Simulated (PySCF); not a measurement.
CH₄S₃, SMILES `SC(S)S`, neutral singlet in the gas phase. 

Cartesian coordinates (Å):
SMILES: SC(S)S
```xyz
8

S      1.6151    -0.3337    -0.7093
C     -0.0235     0.4533    -0.5140
S     -0.1979     1.4893     0.9823
S     -1.4432    -0.6495    -0.8470
H      1.4984    -1.1633     0.3401
H     -0.0611     1.1739    -1.3310
H     -0.1338     0.4769     1.8621
H     -1.2539    -1.4469     0.2168
```
Charge 0, spin multiplicity 1.

All levels are single points at this geometry (B3LYP-D3(BJ)/def2-TZVP); Pople sets use spherical d functions. Orbital energies aren't observables, and empty levels follow the basis.

```
level                            HOMO (eV)  LUMO (eV)  gap (eV)  dipole (D)  vertical IE, Delta-SCF (eV)
-------------------------------  ---------  ---------  --------  ----------  ---------------------------
ωB97X-D3(BJ)/def2-TZVP in PySCF      -8.99       1.14     10.14        1.38                         9.06
B3LYP/3-21G in PySCF                 -6.47      -0.85      5.62        2.16                            –
B3LYP/6-31G* in PySCF                -6.27      -0.98      5.29        1.64                         8.50
SVWN5/6-31G* in PySCF                -5.35      -1.89      3.46        1.83                         8.27
HF/3-21G in PySCF                    -9.83       2.97     12.80        2.20                            –
HF/6-31G* in PySCF                   -9.47       2.90     12.37        1.66                         8.84
```
